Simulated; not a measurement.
`C[CH2][AlH][CH3]` + `N=C=O` → `[CH3][AlH][N]=C=O` + `CC`  (ligand exchange at the Al–C bond)

Program: an electronic-structure code. Geometries: PBE0-D4/def2-TZVP. ΔE: electronic, gas phase. CCSD(T)/CBS adds triple-zeta CCSD(T) − MP2 to the extrapolated MP2 energy (def2 sets, frozen cores). This one scheme is used for every species. DFT in def2-TZVPP. One conformer a species, not always the lowest.

CCSD(T)/CBS gives -1.78 eV.

Another level gave -1.66 eV. Which?
A. SCS-MP2/def2-TZVPP
B. BHLYP/def2-TZVPP
C. PBE/def2-TZVPP
D. ωB97M-V/def2-TZVPP

C. PBE -1.66, SCS-MP2/def2-TZVPP -1.85, ωB97M-V -1.75, BHLYP -1.92 eV.

Largest T1 diagnostic among the species: 0.018.

In def2-TZVPP, CCSD(T) changes the Hartree–Fock value by +0.26 eV (the triples alone add +0.04 eV) and MP2 changes it by +0.23 eV. From PBE to PBE0 (25 % exact exchange), in def2-TZVPP and without D4, ΔE moves by −0.08 eV.

CCSD(T)/CBS has its own doubt, a few kJ/mol and more with outer-core shells, so smaller differences from it don't rank the levels.

Wall times of runs on species here (4 to 13 atoms): PBE0-D4/def2-TZVPP single point (4 runs), 0.65 to 2 s each; PBE0-D4/def2-TZVP vibrational analysis (4 runs), 16 s to 2 min each. They ran on 2 to 4 threads of Intel Xeon at 2.8 GHz (where recorded). Some hosts were shared, so the times are rough. The program was a development build.
